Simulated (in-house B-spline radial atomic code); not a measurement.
Successive ionisation energies of berkelium; each step leads to the configuration of the next row (after the last: bare). Dirac energy differences include first-order Breit, QED and recoil terms. NIST's values go from ground level to ground level; the uncertainty of those that are theory runs from under 0.1 % in few-electron ions to several per cent in heavy many-electron ones. Computed with an all-electron radial atomic-structure program (B-spline basis): Dirac-Hartree-Fock, jj configuration that fills j = l - 1/2 first, finite nuclei.

A number in brackets counts the electrons of a j subshell.

```csv
ion,configuration,ionisation energy (eV),tabulated value (eV),tabulated kind,computed minus tabulated (eV),highest orbital,largest mean radius (bohr)
Bk77+,[Ar] 3d3/2(2),10277.0,10280,tabulated theory,-3,3d3/2,0.13725
Bk78+,[Ar] 3d3/2(1),10478.3,10480,tabulated theory,-2,3d3/2,0.13662
Bk79+,[Ne] 3s2 3p6,11023.0,11020,tabulated theory,3,3p3/2,0.136
Bk80+,[Ne] 3s2 3p1/2(2) 3p3/2(3),11195.9,11190,tabulated theory,6,3p3/2,0.13545
Bk81+,[Ne] 3s2 3p1/2(2) 3p3/2(2),?,?,tabulated theory,?,?,?
Bk82+,[Ne] 3s2 3p1/2(2) 3p3/2(1),11544.7,11550,tabulated theory,-5,3p3/2,0.13445
Bk83+,[Ne] 3s2 3p1/2(2),13090.4,13090,tabulated theory,0,3p1/2,0.1272
Bk84+,[Ne] 3s2 3p1/2(1),13298.7,13300,tabulated theory,-1,3p1/2,0.12681
Bk85+,[Ne] 3s2,?,?,tabulated theory,?,?,?
Bk86+,[Ne] 3s1,?,?,tabulated theory,?,?,?
Bk87+,[He] 2s2 2p6,28377.5,28380,tabulated theory,-3,2p3/2,0.051656
Bk88+,[He] 2s2 2p1/2(2) 2p3/2(3),28845.2,28800,tabulated theory,45,2p3/2,0.051411
Bk89+,[He] 2s2 2p1/2(2) 2p3/2(2),29316.5,29300,tabulated theory,16,2p3/2,0.051168
Bk90+,[He] 2s2 2p1/2(2) 2p3/2(1),29791.2,29800,tabulated theory,-9,2p3/2,0.050928
Bk91+,[He] 2s2 2p1/2(2),35513.7,35500,tabulated theory,14,2p1/2,0.050663
Bk92+,[He] 2s2 2p1/2(1),36151.5,36200,tabulated theory,-48,2p1/2,0.050453
Bk93+,[He] 2s2,36953.0,37000,tabulated theory,-47,2s1/2,0.050244
Bk94+,[He] 2s1,37456.5,37457.6,tabulated theory,-1,2s1/2,0.050059
Bk95+,1s2,146907.3,146917,tabulated theory,-10,1s1/2,0.012537
Bk96+,1s1,149396.3,149398,tabulated theory,-2,1s1/2,0.012472
```

Question: Fill in the row of Bk81+.

Answer: ionisation energy (eV): 11369.8; tabulated value (eV): 11380; computed minus tabulated (eV): -10; highest orbital: 3p3/2; largest mean radius (bohr): 0.13495.

Question: Fill in the row of Bk85+.

Answer: ionisation energy (eV): 13715.3; tabulated value (eV): 13720; computed minus tabulated (eV): -5; highest orbital: 3s1/2; largest mean radius (bohr): 0.12642.

Question: Fill in the row of Bk86+.

Answer: ionisation energy (eV): 13909.2; tabulated value (eV): 13910; computed minus tabulated (eV): -1; highest orbital: 3s1/2; largest mean radius (bohr): 0.126.

Question: Where is the largest jump?

Answer: From Bk94+ to Bk95+, by a factor of 3.92 (37457 to 146910 eV); the highest orbital goes from 2s1/2 to 1s1/2.

Cost: 20 timed runs behind this took 0.07 to 0.69 s of wall time each (median 0.2 s), on one thread (processor not recorded).
